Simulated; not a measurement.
All-electron atom: Lv in [Rn] 5f14 6d10 7s2 7p3.75 7d0.25 (fractional occupations, a model configuration).

Calculated with a radial shooting solver on a logarithmic mesh with Libxc functionals: scalar-relativistic Kohn-Sham, SCAN, spin-polarised, spherical densities, finite nucleus; open shells are filled with parallel spins first (spin-orbit coupling, left out, can overturn this in heavy ions); meta-GGA in the generalised Kohn-Sham scheme; Fermi nuclear charge, rms radius 6.12 fm (estimated from 0.836 A^(1/3) + 0.57 fm).

Energy parts (eV):
part                       energy
total                 -1405549.14
kinetic                1924781.43
electron-nucleus      -3803026.85
Hartree                 492597.67
exchange-correlation    -19901.39

Orbitals (lengths in bohr, moments of r in powers of bohr; r(90%) holds 90 % of the orbital's charge):
\begin{tabular}{lrrrrrr}
orbital & occ. & eigenvalue (eV) & r(90%) & <r^4> & <r> & <r^2> \\ \hline
1s up & 1 & -212197.0 & 0.0176 & 4.918e-08 & 0.009131 & 0.0001233 \\
1s down & 1 & -212197.0 & 0.0176 & 4.918e-08 & 0.009131 & 0.0001233 \\
2s up & 1 & -44057.12 & 0.0611 & 5.816e-06 & 0.03840 & 0.001782 \\
2s down & 1 & -44057.11 & 0.0611 & 5.816e-06 & 0.03840 & 0.001782 \\
2p up & 3 & -32175.99 & 0.0654 & 7.700e-06 & 0.03965 & 0.001943 \\
2p down & 3 & -32175.97 & 0.0654 & 7.700e-06 & 0.03965 & 0.001943 \\
3s up & 1 & -11941.56 & 0.149 & 0.0002092 & 0.1008 & 0.01170 \\
3s down & 1 & -11941.54 & 0.149 & 0.0002092 & 0.1008 & 0.01170 \\
3p up & 3 & -8783.159 & 0.168 & 0.0003325 & 0.1118 & 0.01455 \\
3p down & 3 & -8783.136 & 0.168 & 0.0003325 & 0.1118 & 0.01455 \\
3d up & 5 & -7006.076 & 0.160 & 0.0002732 & 0.1037 & 0.01255 \\
3d down & 5 & -7006.054 & 0.160 & 0.0002732 & 0.1037 & 0.01255 \\
4s up & 1 & -3493.007 & 0.307 & 0.003885 & 0.2150 & 0.05223 \\
4s down & 1 & -3492.985 & 0.307 & 0.003885 & 0.2150 & 0.05223 \\
4p up & 3 & -2472.240 & 0.352 & 0.006642 & 0.2444 & 0.06785 \\
4p down & 3 & -2472.224 & 0.352 & 0.006642 & 0.2444 & 0.06785 \\
4d up & 5 & -1794.526 & 0.372 & 0.008139 & 0.2529 & 0.07348 \\
4d down & 5 & -1794.505 & 0.372 & 0.008139 & 0.2529 & 0.07348 \\
4f up & 7 & -1185.963 & 0.363 & 0.007245 & 0.2393 & 0.06589 \\
4f down & 7 & -1185.937 & 0.363 & 0.007245 & 0.2393 & 0.06589 \\
5s down & 1 & -947.4280 & 0.593 & 0.05491 & 0.4225 & 0.1995 \\
5s up & 1 & -947.4231 & 0.593 & 0.05488 & 0.4224 & 0.1994 \\
5p down & 3 & -606.1389 & 0.695 & 0.1031 & 0.4923 & 0.2716 \\
5p up & 3 & -606.0738 & 0.695 & 0.1030 & 0.4922 & 0.2716 \\
5d down & 5 & -354.9837 & 0.792 & 0.1720 & 0.5519 & 0.3445 \\
5d up & 5 & -354.9280 & 0.792 & 0.1719 & 0.5519 & 0.3444 \\
6s down & 1 & -191.7186 & 1.19 & 0.8779 & 0.8455 & 0.7954 \\
6s up & 1 & -191.4708 & 1.18 & 0.8702 & 0.8441 & 0.7925 \\
5f up & 7 & -127.9273 & 0.954 & 0.3590 & 0.6394 & 0.4722 \\
5f down & 7 & -127.8972 & 0.954 & 0.3598 & 0.6395 & 0.4724 \\
6p down & 3 & -96.4060 & 1.49 & 2.178 & 1.054 & 1.238 \\
6p up & 3 & -95.9312 & 1.49 & 2.173 & 1.053 & 1.236 \\
6d down & 5 & -28.1877 & 2.05 & 7.820 & 1.398 & 2.224 \\
6d up & 5 & -28.1077 & 2.07 & 8.302 & 1.411 & 2.271 \\
7s up & 1 & -23.4248 & 2.90 & 30.58 & 2.002 & 4.509 \\
7s down & 1 & -22.6096 & 2.81 & 27.51 & 1.960 & 4.309 \\
7p up & 3 & -7.4923 & 4.29 & 147.0 & 2.924 & 9.677 \\
7p down & 0.75 & -5.7709 & 4.42 & 166.3 & 2.954 & 10.01 \\
7d up & 0.25 & -0.2656 & 33.2 & 521400 & 23.70 & 616.4 \\
\end{tabular}

The highest occupied level is 7d up at -0.266 eV. The spin density at the nucleus is -206.1 e/bohr^3 (1s -3.9, 2s 1.8, 3s 3.7, 4s 5.2, 5s 18.6, 6s 58.2, 7s -289.7).

Cost: the calculation behind this took 0.67 s of wall time on one thread (processor not recorded).
